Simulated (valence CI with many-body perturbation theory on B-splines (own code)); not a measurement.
# Md³⁸⁺: what each term of the Hamiltonian does

Computed by relativistic CI+MBPT: three valence electrons over a frozen Dirac-Fock core [Kr] 4d10 4f14, radial functions for each j: 11 s, 11 p, 9 d, 7 f, 5 g, 2 h, 1 i, with the one-electron correlation potential Σ1 (screened to all orders), the two-electron term Σ2, the three-electron term Σ3, Breit, model QED; selected single and double excitations, second order for the rest (own B-spline code, finite nucleus).

No measured spectrum was set against this ion. As an estimate, large intervals hold to a few tenths of a per cent, small ones and those within an open d or f shell to about a per cent. The list stops below the first excitations out of the core.

Each rung adds one term. CI alone is the Dirac-Coulomb CI over the frozen core; QED comes last and gives the full result, which names the levels. Energies are above (5s^2 5p1/2) J=1/2 on the same rung, in cm⁻¹.

Levels are named by their leading jj configuration (3d3/2^4 stands for four electrons in 3d with j = 3/2), which in mixed levels can hold well under half, so a name can repeat and another be missing. Letters in brackets count levels of one name in rising energy.

```tsv
Level	CI alone	+ Σ1	+ Σ2	+ Σ3	+ Breit	Full
(5s 5p1/2^2) J=1/2	703290	703108	704275	704284	711703	702438
(5s^2 5p3/2) J=3/2	1092770	1099540	1102180	1102220	1090580	1090850
(5s 5p1/2 5p3/2) J=3/2 [a]	1708170	1714670	1724690	1724860	1720600	1711640
(5s 5p1/2 5p3/2) J=5/2	1763650	1770220	1776570	1776680	1772140	1763220
(5s 5p1/2 5p3/2) J=3/2 [b]	1835050	1841700	1841370	1841390	1836840	1828030
(5s 5p1/2 5p3/2) J=1/2	1844910	1851500	1847040	1847100	1842800	1833890
```

How does the ionisation energy move along the ladder, and which term matters most?

CI alone 1497.7, + Σ1 1501.0, + Σ2 1501.5, + Σ3 1501.4, + Breit 1498.8, + QED 1498.6 eV. The largest step is Σ1, 3.3 eV. NIST lists 1480 ± 70 eV (theoretical).

Run time: the run behind this took 73 s (wall time) on one thread of Arm Neoverse V2. The host was shared, so the time is rough.
